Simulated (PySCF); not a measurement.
**Computed structure and properties of Ce(HCS2)4**

System: Ce(HCS2)4 (singlet); start: displaced along the imaginary mode (S4). Method: PySCF 2.14.0, RKS TPSS, Ce lcecp-2-SVP with ECP46, S def2-SVP, C def2-SVP, H def2-SVP; non-relativistic Hamiltonian with scalar-relativistic core potentials where named; density fitting; no spin-orbit coupling.

Input of the relaxation:

```python
mol = gto.M(atom='''
Ce    -0.00000     0.00000     0.00000
S      1.53509     0.21902     2.51269
S      1.85299     2.13397     0.14477
C      2.15331     1.60990     1.76135
H      2.80823     2.26029     2.36716
S     -1.85299    -0.14477     2.13397
S     -1.53509    -2.51269     0.21902
C     -2.15331    -1.76135     1.60990
H     -2.80823    -2.36716     2.26029
S      1.85299    -2.13397    -0.14477
S      1.53509    -0.21902    -2.51269
C      2.15331    -1.60990    -1.76135
H      2.80823    -2.26029    -2.36716
S     -1.53509     2.51269    -0.21902
S     -1.85299     0.14477    -2.13397
C     -2.15331     1.76135    -1.60990
H     -2.80823     2.36716    -2.26029''',
    basis={'Ce': 'lcecp-2-SVP', 'S': 'def2-SVP', 'C': 'def2-SVP', 'H': 'def2-SVP'},
    ecp={'Ce': 'lcecp-2-SVP'},
    charge=0, spin=0)
mf = dft.RKS(mol, xc='TPSS')
mf.grids.atom_grid = (50, 194)  # f atoms: unpruned, at least (60, 302)
mf = mf.density_fit()  # fitting sets: Ce AutoAux, S def2-universal-JKFIT, C def2-universal-JKFIT, H def2-universal-JKFIT
mf.conv_tol = 1e-08; mf.max_cycle = 55
mf.kernel(dm0)  # dm0: converged density of the start geometry
# quasi-Newton relaxation in Cartesian coordinates to a largest gradient under 0.00045 Eh/bohr, steps kept in the point group
```

Run from Python with OMP_NUM_THREADS=4; the lines above give its settings. Where DIIS fails, smearing, a level shift and second-order steps follow.
It took 8.7 min on 4 threads of Arm Neoverse N1 (shared host), from the converged density of the start.

Course of the relaxation:

```csv
step,energy above end (eV),largest force component within the symmetry (eV/Å)
0,0.8069,0.482
1,0.7171,0.253
2,0.5405,0.329
3,0.2511,0.220
4,0.0929,0.465
5,0.0637,0.344
6,0.0146,0.146
7,0.0109,0.122
8,0.0062,0.083
9,0.0049,0.062
10,0.0026,0.036
11,0.0008,0.026
12,0.0003,0.017
13,0.0000,0.005
```

Relaxed geometry (S4):

```xyz
17

Ce    0.0000    0.0000    0.0000
S     1.0617    0.4945    2.5772
S     2.3026    1.6809    0.0975
C     2.1780    1.5017    1.7728
H     2.8706    2.0845    2.4036
S    -2.3026   -0.0975    1.6809
S    -1.0617   -2.5772    0.4945
C    -2.1780   -1.7727    1.5017
H    -2.8706   -2.4035    2.0845
S     2.3026   -1.6809   -0.0975
S     1.0617   -0.4945   -2.5772
C     2.1780   -1.5017   -1.7728
H     2.8706   -2.0845   -2.4036
S    -1.0617    2.5772   -0.4945
S    -2.3026    0.0975   -1.6809
C    -2.1780    1.7727   -1.5017
H    -2.8706    2.4035   -2.0845
```

```json
{"contact": "Ce1–S2 (HCS2)", "Å": "2.831"}
{"contact": "Ce1–S7 (HCS2)", "Å": "2.831"}
{"contact": "Ce1–S11 (HCS2)", "Å": "2.831"}
{"contact": "Ce1–S14 (HCS2)", "Å": "2.831"}
```

On the finer grid (75, 302):

| Quantity | Value |
| --- | --- |
| HOMO | not given (4f levels lie in the core) |
| LUMO | not given (4f levels lie in the core) |
| Dipole about the centre of mass | 0.00 D |
| Set of Mulliken populations of Ce1 outside the core potential | s 2.44, p 6.18, d 2.29, f 0.08 |
| D3(BJ) dispersion energy (not in the energies) | -1.567 eV |

```json
{"atom": "Ce1", "Mulliken (e)": "1.02", "Löwdin (e)": "-0.52", "spin (e)": "0.00"}
{"atom": "S2", "Mulliken (e)": "-0.17", "Löwdin (e)": "0.15", "spin (e)": "0.00"}
{"atom": "S3", "Mulliken (e)": "-0.13", "Löwdin (e)": "0.18", "spin (e)": "0.00"}
{"atom": "C4", "Mulliken (e)": "-0.08", "Löwdin (e)": "-0.24", "spin (e)": "0.00"}
{"atom": "H5", "Mulliken (e)": "0.12", "Löwdin (e)": "0.03", "spin (e)": "0.00"}
{"atom": "S6", "Mulliken (e)": "-0.13", "Löwdin (e)": "0.18", "spin (e)": "0.00"}
{"atom": "S7", "Mulliken (e)": "-0.17", "Löwdin (e)": "0.15", "spin (e)": "0.00"}
{"atom": "C8", "Mulliken (e)": "-0.08", "Löwdin (e)": "-0.24", "spin (e)": "0.00"}
{"atom": "H9", "Mulliken (e)": "0.12", "Löwdin (e)": "0.03", "spin (e)": "0.00"}
{"atom": "S10", "Mulliken (e)": "-0.13", "Löwdin (e)": "0.18", "spin (e)": "0.00"}
{"atom": "S11", "Mulliken (e)": "-0.17", "Löwdin (e)": "0.15", "spin (e)": "0.00"}
{"atom": "C12", "Mulliken (e)": "-0.08", "Löwdin (e)": "-0.24", "spin (e)": "0.00"}
{"atom": "H13", "Mulliken (e)": "0.12", "Löwdin (e)": "0.03", "spin (e)": "0.00"}
{"atom": "S14", "Mulliken (e)": "-0.17", "Löwdin (e)": "0.15", "spin (e)": "0.00"}
{"atom": "S15", "Mulliken (e)": "-0.13", "Löwdin (e)": "0.18", "spin (e)": "0.00"}
{"atom": "C16", "Mulliken (e)": "-0.08", "Löwdin (e)": "-0.24", "spin (e)": "0.00"}
{"atom": "H17", "Mulliken (e)": "0.12", "Löwdin (e)": "0.03", "spin (e)": "0.00"}
```

The large-core potential holds the 4f shell empty.

No frequency check is given for this geometry.

Taking off one HCS2 (charge -1, singlet; the rest: singlet) in vacuum, both parts rigid, costs 7.68 eV; the small basis without counterpoise inflates it. Most of it is the attraction of opposite charges; other ways to part are cheaper, and one spin state was tried for the rest.

Rigid scan of HCS2 along the line from its metal:

```tsv
distance to the donors' midpoint (Å)	energy (eV)
2.11	0.462
2.21	0.189
2.31	0.044
2.41	0.000
2.51	0.032
2.61	0.122
2.81	0.413
3.11	0.975
3.51	1.727
4.01	2.486
```

One start shape was tried, so this needn't be the lowest isomer.
